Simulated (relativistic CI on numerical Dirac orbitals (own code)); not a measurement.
# Calculated levels, Sg³⁹⁺

Method of calculation: Dirac-Coulomb-Breit CI, orbitals from a KLI potential per configuration, a model potential for QED, unscaled Slater integrals (own radial code, finite nucleus).

CI space (outside the closed core [Kr] 4d10): 4f14 5s2 5p5, 4f14 5s 5p6, 4f14 5s2 5p4 5d, 4f14 5s2 5p4 5f, 4f14 5s 5p5 5d, 4f14 5s2 5p4 5g, 4f14 5s 5p5 5f, 4f13 5s2 5p6, 4f14 5s2 5p3 5d 5f, 4f14 5s 5p5 5g, 4f14 5p6 5d, 4f14 5s2 5p4 6s, 4f14 5s 5p4 5d2. Double excitations out of closed p, d and f shells are left out; levels of such configurations are missing from the list, as are those of other unlisted configurations, and high levels can miss mixing partners.

The lowest level is 4f14 5s2 5p5 2P°_3/2, with 100 % of that term; Hund's rules for 4f14 5s2 5p5 give 2P° with J = 3/2, in agreement.

| No. | Configuration | Term | J | E (eV) | % | Landé g | Lifetime (s) | jj configuration (%) |
| --- | --- | --- | --- | --- | --- | --- | --- | --- |
| 1 | 4f14 5s2 5p5 | 2P° | 3/2 | 0.000 | 100 | 1.330 |  | 5p3/2^3 (100) |
| 2 | 4f14 5s2 5p4 5d | 4D | 3/2 | 142.095 | 34 | 1.186 | 1.61e-10 | 5p3/2^2 5d3/2 (99) |
| 3 | 4f14 5s2 5p4 5d | 4D | 5/2 | 144.663 | 37 | 1.182 | 1.02e-10 | 5p3/2^2 5d3/2 (97) |
| 4 | 4f14 5s2 5p4 5d | 4P | 1/2 | 144.941 | 49 | 1.698 | 1.53e-11 | 5p3/2^2 5d3/2 (98) |
| 5 | 4f14 5s2 5p4 5d | 2F | 7/2 | 146.198 | 36 | 1.111 | 7.35e-03 | 5p3/2^2 5d3/2 (99) |
| 6 | 4f14 5s2 5p4 5d | 2D | 3/2 | 153.614 | 66 | 0.836 | 1.84e-10 | 5p3/2^2 5d3/2 (98) |
| 7 | 4f14 5s2 5p4 5d | 2F | 7/2 | 173.264 | 49 | 1.250 | 6.42e-06 | 5p3/2^2 5d5/2 (99) |
| 8 | 4f14 5s2 5p4 5d | 4F | 9/2 | 174.195 | 68 | 1.258 | 7.78e-06 | 5p3/2^2 5d5/2 (100) |
| 9 | 4f14 5s2 5p4 5d | 2P | 1/2 | 177.567 | 57 | 1.211 | 3.67e-12 | 5p3/2^2 5d5/2 (97) |
| 10 | 4f14 5s2 5p5 | 2P° | 1/2 | 178.505 | 100 | 0.659 | 1.41e-08 | 5p1/2 5p3/2^4 (100) |
| 11 | 4f14 5s2 5p4 5d | 2D | 5/2 | 184.898 | 54 | 1.212 | 1.90e-10 | 5p3/2^2 5d5/2 (99) |
| 12 | 4f14 5s2 5p4 5d | 2P | 3/2 | 190.087 | 41 | 1.206 | 9.08e-13 | 5p3/2^2 5d5/2 (97) |
| 13 | 4f14 5s2 5p4 5d | 2D | 5/2 | 193.517 | 59 | 1.181 | 6.43e-13 | 5p3/2^2 5d5/2 (96) |
| 14 | 4f14 5s 5p6 | 2S | 1/2 | 280.678 | 89 | 2.001 | 4.61e-13 | 5s (89) |
| 15 | 4f14 5s2 5p4 5d | 4D | 1/2 | 316.670 | 81 | 0.180 | 2.07e-11 | 5p1/2 5p3/2^3 5d3/2 (98) |
| 16 | 4f14 5s2 5p4 5d | 4F | 3/2 | 320.681 | 33 | 0.938 | 7.98e-11 | 5p1/2 5p3/2^3 5d3/2 (97) |
| 17 | 4f14 5s2 5p4 5d | 4F | 5/2 | 323.500 | 49 | 0.986 | 8.89e-12 | 5p1/2 5p3/2^3 5d3/2 (99) |
| 18 | 4f14 5s2 5p4 5d | 2G | 7/2 | 324.506 | 59 | 1.006 | 2.52e-08 | 5p1/2 5p3/2^3 5d3/2 (99) |
| 19 | 4f14 5s2 5p4 5d | 2D | 5/2 | 336.954 | 47 | 1.135 | 1.86e-13 | 5p1/2 5p3/2^3 5d3/2 (98) |
| 20 | 4f14 5s2 5p4 5d | 2S | 1/2 | 337.256 | 34 | 1.789 | 1.37e-13 | 5p1/2 5p3/2^3 5d3/2 (91) |
| 21 | 4f14 5s2 5p4 5d | 2P | 3/2 | 337.407 | 42 | 1.230 | 1.94e-13 | 5p1/2 5p3/2^3 5d3/2 (97) |
| 22 | 4f14 5s2 5p4 5d | 4D | 7/2 | 349.596 | 45 | 1.305 | 1.70e-08 | 5p1/2 5p3/2^3 5d5/2 (99) |
| 23 | 4f14 5s2 5p4 5d | 2P | 3/2 | 352.551 | 50 | 1.293 | 4.65e-11 | 5p1/2 5p3/2^3 5d5/2 (99) |
| 24 | 4f14 5s2 5p4 5d | 2F | 5/2 | 354.089 | 46 | 1.131 | 1.16e-08 | 5p1/2 5p3/2^3 5d5/2 (99) |
| 25 | 4f14 5s2 5p4 5d | 2G | 9/2 | 354.438 | 67 | 1.179 | 2.52e-08 | 5p1/2 5p3/2^3 5d5/2 (99) |
| 26 | 4f14 5s2 5p4 5d | 2D | 5/2 | 356.513 | 52 | 1.265 | 1.11e-10 | 5p1/2 5p3/2^3 5d5/2 (99) |
| 27 | 4f14 5s2 5p4 5d | 2F | 7/2 | 359.619 | 74 | 1.149 | 2.32e-08 | 5p1/2 5p3/2^3 5d5/2 (99) |
| 28 | 4f14 5s2 5p4 5f | 2F° | 5/2 | 363.248 | 40 | 1.003 | 1.06e-12 | 5p3/2^2 5f5/2 (97) |
| 29 | 4f14 5s2 5p4 5f | 2D° | 3/2 | 364.590 | 40 | 0.855 | 1.04e-12 | 5p3/2^2 5f5/2 (95) |
| 30 | 4f14 5s2 5p4 5f | 4F° | 7/2 | 365.924 | 43 | 1.122 | 9.34e-13 | 5p3/2^2 5f5/2 (85) |
| 31 | 4f14 5s2 5p4 5f | 4D° | 1/2 | 367.199 | 66 | 0.218 | 1.01e-12 | 5p3/2^2 5f5/2 (98) |
| 32 | 4f14 5s2 5p4 5f | 2G° | 9/2 | 368.297 | 33 | 1.087 | 7.48e-13 | 5p3/2^2 5f5/2 (97) |
| 33 | 4f14 5s2 5p4 5f | 2G° | 9/2 | 373.344 | 52 | 1.184 | 1.04e-12 | 5p3/2^2 5f7/2 (96) |
| 34 | 4f14 5s2 5p4 5d | 2D | 3/2 | 373.601 | 66 | 0.874 | 5.43e-13 | 5p1/2 5p3/2^3 5d5/2 (94) |
| 35 | 4f14 5s2 5p4 5f | 2F° | 5/2 | 374.545 | 55 | 0.963 | 9.01e-13 | 5p3/2^2 5f5/2 (78) |
| 36 | 4f14 5s2 5p4 5f | 4G° | 11/2 | 374.566 | 67 | 1.210 | 9.39e-13 | 5p3/2^2 5f7/2 (100) |
| 37 | 4f14 5s2 5p4 5d | 2P | 1/2 | 377.325 | 66 | 1.100 | 4.07e-13 | 5p1/2 5p3/2^3 5d5/2 (94) |
| 38 | 4f14 5s2 5p4 5f | 2D° | 3/2 | 377.527 | 45 | 1.050 | 1.21e-12 | 5p3/2^2 5f7/2 (96) |
| 39 | 4f14 5s2 5p4 5f | 2F° | 7/2 | 381.497 | 56 | 1.108 | 1.09e-12 | 5p3/2^2 5f7/2 (87) |
| 40 | 4f14 5s2 5p4 5f | 2D° | 5/2 | 383.294 | 45 | 1.030 | 1.04e-12 | 5p3/2^2 5f7/2 (78) |
| 41 | 4f14 5s2 5p4 5f | 2F° | 7/2 | 384.828 | 64 | 1.145 | 1.03e-12 | 5p3/2^2 5f7/2 (98) |
| 42 | 4f14 5s 5p5 5d | 4P° | 1/2 | 422.403 | 90 | 2.415 | 5.73e-13 | 5s 5p3/2^3 5d3/2 (98) |
| 43 | 4f14 5s 5p5 5d | 4P° | 3/2 | 427.014 | 57 | 1.467 | 5.16e-13 | 5s 5p3/2^3 5d3/2 (95) |
| 44 | 4f14 5s 5p5 5d | 4D° | 5/2 | 430.617 | 44 | 1.245 | 4.32e-13 | 5s 5p3/2^3 5d3/2 (96) |
| 45 | 4f14 5s 5p5 5d | 4F° | 7/2 | 431.147 | 47 | 1.210 | 4.64e-13 | 5s 5p3/2^3 5d3/2 (96) |

Energies count from the lowest computed level; ° marks odd parity; lifetimes are radiative, by E1, M1, E2, M2, E3 decay to levels of this space only. Filled j subshells are mostly left out of the jj labels.

The mean weight of the leading LS term, summed over parents, in these 45 levels is 55 %, and that of the leading jj configuration (from the same eigenvectors) 96 %, so jj coupling describes them better and the LS labels are nominal.

At this charge energies of transitions that change n are usually good to better than 1 %, and those within a shell (Δn = 0) to a few per cent.

LS names give the leading component of a level, which can be under half, so a name can repeat, a term be missing and a line seem to break the LS rules.

Timing: the calculation behind this took 1.9 s of wall time on one thread of Arm Neoverse N1. The host was shared with other jobs, which can slow a run.
